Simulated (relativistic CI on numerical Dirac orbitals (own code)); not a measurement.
## Line list: Electric-dipole lines, Sg LXII

Calculated at this level of theory: Dirac-Coulomb-Breit CI, separate exchange-only KLI orbitals for each configuration, QED by a radiative potential, unscaled Slater integrals (own radial code, finite nucleus).

Configuration list (outside the closed core [Ar] 3d10): 4s²4p⁶4d⁹, 4s²4p⁶4d⁸4f, 4s²4p⁵4d¹⁰, 4s²4p⁵4d⁹4f, 4s4p⁶4d¹⁰, 4s4p⁶4d⁹4f, 4s²4p⁶4d⁸5s, 4s²4p⁶4d⁷4f5s, 4s²4p⁶4d⁸5p, 4s²4p⁶4d⁸5d, 4s²4p⁵4d⁹5s, 4s²4p⁶4d⁷5s², 4s²4p⁶4d⁶4f5s², 4s²4p⁵4d⁷4f5s², 4s4p⁶4d⁷4f5s². Double excitations out of closed p, d and f shells are left out; levels of such configurations are missing from the list, as are those of other unlisted configurations, and high levels can miss mixing partners.

| λ vac (Å) | Lower | Upper | A (s⁻¹) | E lower (Ry) | E upper (Ry) |
| --- | --- | --- | --- | --- | --- |
| 9.2256 | 4s²4p⁶4d⁹ ²D5/2 [1] | 4s²4p⁶4d⁸5p ⁴D°3/2 [186] | 1.45e+13 | 0.000 | 98.776 |
| 9.2263 | 4s²4p⁶4d⁹ ²D5/2 [1] | 4s²4p⁶4d⁸5p ²F°7/2 [185] | 1.52e+13 | 0.000 | 98.769 |
| 9.2536 | 4s²4p⁶4d⁹ ²D5/2 [1] | 4s²4p⁶4d⁸5p ²D°5/2 [182] | 1.01e+13 | 0.000 | 98.477 |
| 12.896 | 4s²4p⁶4d⁹ ²D3/2 [2] | 4s²4p⁵4d¹⁰ ²P°1/2 [159] | 4.05e+13 | 8.420 | 79.080 |
| 12.941 | 4s²4p⁶4d⁸4f ²K°13/2 [37] | 4s²4p⁵4d⁹4f ²I11/2 [193] | 2.28e+13 | 34.459 | 104.876 |
| 23.493 | 4s²4p⁶4d⁹ ²D5/2 [1] | 4s²4p⁶4d⁸4f ²P°3/2 [69] | 1.42e+13 | 0.000 | 38.788 |
| 23.811 | 4s²4p⁶4d⁹ ²D5/2 [1] | 4s²4p⁶4d⁸4f ²F°7/2 [68] | 1.05e+13 | 0.000 | 38.270 |
| 23.814 | 4s²4p⁶4d⁹ ²D5/2 [1] | 4s²4p⁶4d⁸4f ²D°5/2 [67] | 9.04e+12 | 0.000 | 38.266 |
| 23.893 | 4s²4p⁶4d⁹ ²D5/2 [1] | 4s²4p⁶4d⁸4f ²D°5/2 [63] | 1.53e+12 | 0.000 | 38.139 |
| 23.906 | 4s²4p⁶4d⁹ ²D3/2 [2] | 4s²4p⁶4d⁸4f ²F°5/2 [83] | 1.11e+13 | 8.420 | 46.539 |
| 24.193 | 4s²4p⁶4d⁹ ²D3/2 [2] | 4s²4p⁶4d⁸4f ²D°3/2 [82] | 8.91e+12 | 8.420 | 46.087 |
| 26.925 | 4s²4p⁶4d⁸4f ²F°5/2 [3] | 4s²4p⁵4d⁹4f ⁴D3/2 [97] | 2.38e+12 | 25.449 | 59.293 |
| 26.989 | 4s²4p⁶4d⁸4f ⁴P°3/2 [4] | 4s²4p⁵4d⁹4f ⁴P1/2 [99] | 4.99e+12 | 25.643 | 59.408 |
| 27.069 | 4s²4p⁶4d⁸4f ²H°11/2 [20] | 4s²4p⁵4d⁹4f ²G9/2 [120] | 2.55e+12 | 28.840 | 62.504 |
| 27.094 | 4s²4p⁶4d⁸4f ⁴I°15/2 [15] | 4s²4p⁵4d⁹4f ⁴H13/2 [116] | 4.60e+12 | 28.266 | 61.900 |
| 27.123 | 4s²4p⁶4d⁸4f ²I°13/2 [6] | 4s²4p⁵4d⁹4f ²H11/2 [101] | 4.76e+12 | 25.939 | 59.537 |
| 27.174 | 4s²4p⁶4d⁸4f ⁴F°7/2 [5] | 4s²4p⁵4d⁹4f ⁴F5/2 [96] | 2.66e+12 | 25.731 | 59.265 |
| 27.184 | 4s²4p⁶4d⁸4f ⁴H°13/2 [18] | 4s²4p⁵4d⁹4f ⁴G11/2 [118] | 3.47e+12 | 28.559 | 62.080 |
| 27.267 | 4s²4p⁶4d⁸4f ⁴H°11/2 [9] | 4s²4p⁵4d⁹4f ⁴G9/2 [102] | 4.12e+12 | 26.256 | 59.676 |
| 27.280 | 4s²4p⁶4d⁸4f ²H°9/2 [12] | 4s²4p⁵4d⁹4f ²G7/2 [104] | 2.37e+12 | 26.838 | 60.242 |
| 27.284 | 4s²4p⁶4d⁸4f ⁴G°11/2 [24] | 4s²4p⁵4d⁹4f ²G9/2 [123] | 2.65e+12 | 29.612 | 63.011 |
| 27.365 | 4s²4p⁶4d⁸4f ⁴G°9/2 [7] | 4s²4p⁵4d⁹4f ²G7/2 [98] | 3.63e+12 | 26.089 | 59.389 |
| 28.547 | 4s²4p⁶4d⁸4f ⁴G°9/2 [7] | 4s²4p⁵4d⁹4f ⁴G9/2 [89] | 1.13e+12 | 26.089 | 58.011 |
| 28.708 | 4s²4p⁶4d⁸4f ²H°9/2 [12] | 4s²4p⁵4d⁹4f ²H9/2 [95] | 1.66e+12 | 26.838 | 58.581 |
| 28.966 | 4s²4p⁶4d⁸4f ²I°13/2 [6] | 4s²4p⁵4d⁹4f ²I13/2 [87] | 1.06e+12 | 25.939 | 57.399 |
| 29.193 | 4s²4p⁶4d⁸4f ⁴I°15/2 [15] | 4s²4p⁵4d⁹4f ⁴I15/2 [100] | 1.02e+12 | 28.266 | 59.481 |
| 29.251 | 4s²4p⁶4d⁹ ²D3/2 [2] | 4s²4p⁶4d⁸4f ²D°3/2 [71] | 1.96e+12 | 8.420 | 39.574 |
| 29.732 | 4s²4p⁶4d⁹ ²D3/2 [2] | 4s²4p⁶4d⁸4f ²F°5/2 [70] | 1.33e+12 | 8.420 | 39.070 |
| 29.812 | 4s²4p⁶4d⁹ ²D5/2 [1] | 4s²4p⁶4d⁸4f ²F°7/2 [28] | 1.30e+12 | 0.000 | 30.568 |
| 29.812 | 4s²4p⁶4d⁹ ²D5/2 [1] | 4s²4p⁶4d⁸4f ²F°5/2 [27] | 1.32e+12 | 0.000 | 30.568 |

Terms are leading LS components. Brackets give the number of a level in order of energy, since labels repeat. The list gives strong lines, with weight on those to low levels, without lines whose two gauges differ by over a factor of 2.5, among the lowest 200 of 2742 levels, so that lines to higher ones, which can be the strongest, are missing. Levels whose partners in the same complex of configurations lie outside the list can be far off, and so can their lines. Rates are taken at the computed energies, electric ones in the length gauge.

At this charge energies of transitions that change n are usually good to better than 1 %, and those within a shell (Δn = 0) to a few per cent.

LS names give the leading component of a level, which can be under half, so a name can repeat, a term be missing and a line seem to break the LS rules.

Timing: the calculation behind this took 2.4 s on one thread of Intel Xeon Platinum 8375C (Ice Lake). The host was shared with other jobs, which can slow a run.
